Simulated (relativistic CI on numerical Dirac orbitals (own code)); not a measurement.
**Og¹¹¹⁺: computed level list**

Method of calculation: Dirac-Coulomb-Breit CI, orbitals from a KLI potential per configuration, model QED, unscaled Slater integrals (own radial code, finite nucleus).

CI space (outside the closed core 1s2): 2s2.2p3, 2s.2p4, 2p5, 2s2.2p2.3s, 2s2.2p2.3p, 2s2.2p2.3d, 2p4.3s, 2s.2p3.3s, 2s2.2p2.4s, 2p4.3p, 2s2.2p.3s2, 2s2.2p2.4p, 2p4.3d, 2s.2p3.3p, 2s2.2p2.4d, 2s2.2p2.4f. Levels of other configurations are missing.

The lowest level is 2s2.2p3 2P°_3/2, with 50 % of that term; Hund's rules for 2s2.2p3 give 4S° with J = 3/2, of which the calculation keeps J, while another term leads.

```
No.  Configuration  Term    J   E (Ry)    %  Landé g  Lifetime (s)     jj configuration (%)
  1        2s2.2p3   2P°  3/2     0.00   50    1.239                            2p3/2 (100)
  2        2s2.2p3   4S°  3/2  1113.97   56    1.384      4.03e-14      2p1/2 2p3/2^2 (100)
  3        2s2.2p3   2D°  5/2  1114.43  100    1.089      1.84e-13      2p1/2 2p3/2^2 (100)
  4        2s2.2p3   2P°  1/2  1123.91  100    0.500      7.43e-14      2p1/2 2p3/2^2 (100)
  5         2s.2p4    4P  5/2  1153.28   67    1.360      1.68e-15         2s 2p3/2^2 (100)
  6         2s.2p4    2S  1/2  1169.78   66    1.846      5.18e-16         2s 2p3/2^2 (100)
  7         2s.2p4    2P  3/2  1170.18   55    1.116      2.67e-16         2s 2p3/2^2 (100)
  8     2s2.2p2.3s    4P  1/2  1503.82   45    1.938      3.41e-16         2p1/2^2 3s (100)
  9     2s2.2p2.3p   2P°  1/2  1515.94   48    0.600      2.40e-14      2p1/2^2 3p1/2 (100)
 10     2s2.2p2.3p   2P°  3/2  1844.34   37    1.291      3.09e-15      2p1/2^2 3p3/2 (100)
 11     2s2.2p2.3d    2D  3/2  1854.95   44    0.757      5.09e-16      2p1/2^2 3d3/2 (100)
 12     2s2.2p2.3d    2D  5/2  1915.44   38    1.161      9.71e-17      2p1/2^2 3d5/2 (100)
 13        2s2.2p3   2P°  3/2  2247.51   50    1.234      1.05e-14             2p3/2^3 (99)
 14         2s.2p4    4P  3/2  2276.13   88    1.547      5.28e-16   2s 2p1/2 2p3/2^3 (100)
 15         2s.2p4    2D  5/2  2278.10   67    1.208      5.35e-16   2s 2p1/2 2p3/2^3 (100)
 16         2s.2p4    2D  3/2  2290.78   59    0.909      2.26e-16   2s 2p1/2 2p3/2^3 (100)
 17         2s.2p4    2P  1/2  2291.22   66    1.287      2.24e-16   2s 2p1/2 2p3/2^3 (100)
 18            2p5   2P°  3/2  2336.14   99    1.237      1.79e-16             2p3/2^3 (99)
 19     2s2.2p2.4s    4P  1/2  2365.25   45    1.967      5.09e-16         2p1/2^2 4s (100)
 20     2s2.2p2.4p   2P°  1/2  2370.02   48    0.631      8.13e-16      2p1/2^2 4p1/2 (100)
 21     2s2.2p2.4p   2P°  3/2  2503.85   37    1.310      3.87e-15      2p1/2^2 4p3/2 (100)
 22     2s2.2p2.4d    2D  3/2  2507.95   44    0.776      7.50e-16      2p1/2^2 4d3/2 (100)
 23     2s2.2p2.4d    2D  5/2  2533.93   38    1.178      2.19e-16      2p1/2^2 4d5/2 (100)
 24     2s2.2p2.4f   2F°  5/2  2535.34   43    0.835      4.14e-16      2p1/2^2 4f5/2 (100)
 25     2s2.2p2.4f   2F°  7/2  2546.92   39    1.122      4.38e-16      2p1/2^2 4f7/2 (100)
 26     2s2.2p2.3s    4P  3/2  2622.08   88    1.602      5.96e-16     2p1/2 2p3/2 3s (100)
 27     2s2.2p2.3s    2D  5/2  2622.40   66    1.230      5.35e-16     2p1/2 2p3/2 3s (100)
 28     2s2.2p2.3s    2P  1/2  2623.52   67    1.247      2.58e-16     2p1/2 2p3/2 3s (100)
 29     2s2.2p2.3s    2D  3/2  2623.86   64    0.867      2.71e-16     2p1/2 2p3/2 3s (100)
 30     2s2.2p2.3p   4D°  3/2  2632.98   51    1.054      2.30e-14  2p1/2 2p3/2 3p1/2 (100)
```

Energies count from the lowest computed level; ° marks odd parity; lifetimes are radiative, by E1, M1, E2, M2, E3 decay to levels of this space only. Filled j subshells are mostly left out of the jj labels.

The mean weight of the leading LS term, summed over parents, in these 30 levels is 59 %, and that of the leading jj configuration (from the same eigenvectors) 100 %, so jj coupling describes them better and the LS labels are nominal.

At this charge energies of transitions that change n are usually good to better than 1 %, and those within a shell (Δn = 0) to a few per cent.

LS names give the leading component of a level, which can be under half, so a name can repeat, a term be missing and a line seem to break the LS rules.

The run behind this took 0.98 s of wall time on one thread (processor not recorded).
